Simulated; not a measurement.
All-electron atom: Ac XXVIII in [Kr] 4d10 4f14 5s2. Method: scalar-relativistic Kohn-Sham, LB94 model potential, spin-polarised, spherical densities, finite nucleus; Fermi nuclear charge, rms radius 5.6697 fm; computed with a radial shooting solver on a logarithmic mesh with Libxc functionals.

Normalised radial functions P(r) = r R(r), r in bohr:

```
   r/bohr * 5s (the largest magnitude, 1.47, reaches the edge; | marks zero)
0.0009499                             |  *
 0.001406                             |  *
 0.002064                             |   *
 0.003055                             |    *
 0.004521                             |     *
 0.006637                             |     *
 0.009822                             |   *
  0.01454                             |*
  0.02134                          *  |
  0.03158                     *       |
  0.04674                      *      |
  0.06862                             |*
   0.1016                             |          *
   0.1503                             |     *
   0.2207                *            |
   0.3266                 *           |
   0.4833                             |                *
   0.7096                             |                          *
     1.05                             |         *
    1.554                             |*
```

5s: eigenvalue -909.86 eV, 4 radial nodes at r = 0.0163, 0.0666, 0.172, 0.389 bohr, <r> = 0.652 bohr, 90 % of the charge inside 0.909 bohr.

Time and hardware: the run behind this took 0.25 s of wall time on one thread (processor not recorded).
